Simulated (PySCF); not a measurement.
In(H)3(NH3) (H₆InN), SMILES N.[InH3] (of its parts, which are bonded in the computed structure), neutral, multiplicity 1.

Geometry optimised at PBE0-D3(BJ)/def2-TZVP. The def2 effective core potentials stand for the cores of In; spin–orbit coupling is left out.

Method: TDDFT-M06-2X/def2-SVPD (PySCF).

Vertical excitations; the highest root listed may be one member of a degenerate set.  State labels are in the subgroup Cs.

| state | symmetry | energy (eV) | λ (nm) | f | main pairs |
|---|---|---|---|---|---|
| S1 | A" | 5.84 | 212 | 0.023 | HOMO→LUMO (degenerate set) |
| S2 | A' | 5.84 | 212 | 0.022 | HOMO−1→LUMO (degenerate set) |
| S3 | A" | 6.82 | 182 | 0.072 | HOMO→LUMO+1 (degenerate set) |
| S4 | A' | 6.82 | 182 | 0.073 | HOMO−1→LUMO+1 (degenerate set) |
| S5 | A" | 7.25 | 171 | 0.000 | HOMO−1→LUMO+3 41 %, HOMO→LUMO+4 41 %, HOMO→LUMO+6 7 %, HOMO−1→LUMO+5 7 % |
| S6 | A" | 7.57 | 164 | 0.038 | HOMO→LUMO+2, HOMO−1→LUMO+3 (degenerate set) |
| S7 | A' | 7.57 | 164 | 0.038 | HOMO−1→LUMO+2 (degenerate set) |
| S8 | A' | 7.79 | 159 | 0.251 | HOMO−2→LUMO 77 % |
| S9 | A" | 7.91 | 157 | 0.437 | HOMO→LUMO+4, HOMO−1→LUMO+3, HOMO→LUMO+2 (degenerate set) |
| S10 | A' | 7.91 | 157 | 0.436 | HOMO→LUMO+3, HOMO−1→LUMO+4, HOMO−1→LUMO+2 (degenerate set) |
| T1 | A" | 5.58 | 222 | 0 | HOMO→LUMO, HOMO→LUMO+1 (degenerate set) |
| T2 | A' | 5.58 | 222 | 0 | HOMO−1→LUMO, HOMO−1→LUMO+1 (degenerate set) |
| T3 | A' | 6.70 | 185 | 0 | HOMO−1→LUMO+2, HOMO−1→LUMO, HOMO−1→LUMO+1, HOMO→LUMO+3 (degenerate set) |
| T4 | A" | 6.70 | 185 | 0 | HOMO→LUMO+2, HOMO→LUMO, HOMO→LUMO+1, HOMO−1→LUMO+3 (degenerate set) |
Triplets are in the Tamm–Dancoff approximation, which puts them higher than full response would, so one can lie above its singlet here.
